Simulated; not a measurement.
The same substitution along the group F, Cl, Br, I.

Computed with an electronic-structure code on PBE0-D4/def2-TZVP structures; ΔE is electronic, products minus reactants. CCSD(T)/CBS is the MP2 limit (def2-TZVPP, def2-QZVPP) plus CCSD(T) − MP2 in def2-TZVPP, frozen cores. DFT in def2-TZVPP. def2 core potentials past Kr. For Br, I, V outer-core shells are correlated without core-valence functions, which leaves a few kJ/mol of doubt a bond. Scalar relativity is left out up to krypton. Each species was taken in one conformer, which may not be the lowest.

| reaction | CCSD(T)/def2-SVP (kJ/mol) | HF/CBS(def2) (kJ/mol) | PBE0-D4 (kJ/mol) |
| --- | --- | --- | --- |
| `CC(C)(C)F` + `[O]=[V]([OH])([OH])[OH]` → `C[O][V](=[O])([OH])[OH]` + `CC(C)F` | 53 | 55 | 64 |
| `CC(C)(C)Cl` + `[O]=[V]([OH])([OH])[OH]` → `C[O][V](=[O])([OH])[OH]` + `CC(C)Cl` | 50 | 46 | 58 |
| `CC(C)(C)Br` + `[O]=[V]([OH])([OH])[OH]` → `C[O][V](=[O])([OH])[OH]` + `CC(C)Br` | 48 | 44 | 58 |
| `CC(C)(C)I` + `[O]=[V]([OH])([OH])[OH]` → `C[O][V](=[O])([OH])[OH]` + `CC(C)I` | 46 | 41 | 56 |

(1) Give the CCSD(T)/CBS values in the same order. (An estimate is asked.)

Largest T1 diagnostic: 0.032, for `[O]=[V]([OH])([OH])[OH]`, so its coupled-cluster energy is less sure.

Answers

(1) Computed: 68, 63, 63, 61 kJ/mol.

Wall time of a run on species here: CCSD(T)/def2-QZVPP single point, 3.7 min. It ran on one NVIDIA H100 GPU, with 3 threads (processor not recorded). Shared GPU; development build.
